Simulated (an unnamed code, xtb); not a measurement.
Breaking the In1–H2 bond in H5InSi (SMILES [SiH3][InH2]) (multiplicity 1 held, fragments rigid). Energies count from the point at 1.738 Å.
Geometry at that point (charge 0, multiplicity 1):
```xyz
7

In    -0.3267    -0.5521     0.0667
H      0.1466    -1.7044     1.2782
H     -1.6992    -0.9445    -0.9221
Si     0.9842     1.6663    -0.2068
H      0.7572     2.5307     0.9811
H      0.5786     2.4336    -1.4105
H      2.4442     1.4074    -0.2978
```

```tsv
level	energy at R = 5.561 Å (kJ/mol)	cost
GFN2-xTB	308.1	-
R-HF/def2-SVP	597.1	-
U-HF/def2-SVP	226.3	-
R-MP2/def2-SVP	412.5	-
U-MP2/def2-SVP	275.7	-
R-SCS-MP2/def2-SVP	378.6	-
U-SCS-MP2/def2-SVP	285.3	-
R-CCSD/def2-SVP	320.2	-
U-CCSD/def2-SVP	287.3	-
R-CCSD(T)/def2-SVP	248.2	-
U-CCSD(T)/def2-SVP	287.5	-
R-CCSDT/def2-SVP	290.3	-
R-CCSDT(Q)/def2-SVP	286.0	-
CASSCF(2,2)/def2-SVP	270.2	-
SC-NEVPT2 on CASSCF(2,2)/def2-SVP	280.5	×1
FIC-NEVPT4(SD) on CASSCF(2,2)/def2-SVP	288.5	×1
FIC-MRCISD on CASSCF(2,2)/def2-SVP	289.2	-
FIC-MRCISD+Q on CASSCF(2,2)/def2-SVP	290.2	×1
```

The rows run from 226.3 (U-HF/def2-SVP) to 597.1 kJ/mol (R-HF/def2-SVP). In def2-SVP the value moves R-HF 597.1, R-MP2 412.5, R-CCSD 320.2, R-CCSD(T) 248.2, a shift of -348.9 from R-HF to R-CCSD(T). At this distance R-CCSD ends too high and R-CCSD(T) falls too low (U-CCSD(T) gives 287.5, FIC-MRCISD+Q 290.2), which is a failure of these methods on a closed-shell reference and not the bond's true energy.

Restricted levels (R-, RO-) in cc, def2 and unpolarised 6-31G sets keep to the state of the molecule at rest. Unrestricted levels (U-) break spin symmetry where that is lower. Active spaces are followed from a long bond inwards. Levels need not reach the same state.

Cores are frozen in the correlated methods. Filled d and f shells under p-block atoms count as core.

Doubts at one or more of the structures used: a restricted determinant that unrestricted orbitals would lower (R-HF/def2-SVP, R-MP2/def2-SVP, R-SCS-MP2/def2-SVP, R-CCSD/def2-SVP, R-CCSD(T)/def2-SVP, R-CCSDT/def2-SVP, R-CCSDT(Q)/def2-SVP); a spin-contaminated determinant (U-HF/def2-SVP, U-MP2/def2-SVP, U-SCS-MP2/def2-SVP, U-CCSD/def2-SVP, U-CCSD(T)/def2-SVP); other coupled-cluster roots lie near (R-CCSD/def2-SVP, R-CCSD(T)/def2-SVP, R-CCSDT/def2-SVP, R-CCSDT(Q)/def2-SVP); T1 above 0.05 (R-CCSD/def2-SVP, R-CCSD(T)/def2-SVP, R-CCSDT/def2-SVP, R-CCSDT(Q)/def2-SVP).

Programs: unnamed code (Gaussian basis) for Hartree–Fock, density functionals and correlated methods; xtb for the GFN methods. Each number belongs to the level named beside it. In def2 rows elements past Kr take small-core potentials, without spin–orbit coupling. The GFN methods have no spin term and hold the electronic entropy of 300 K.

Costs are rough ratios of core time to FIC-NEVPT4(SD) on CASSCF(2,2)/def2-SVP (about 2.9 s over the structures, on one shared machine); a dash marks a level with no comparable run of its own.

The unnamed code is a first-principles code.
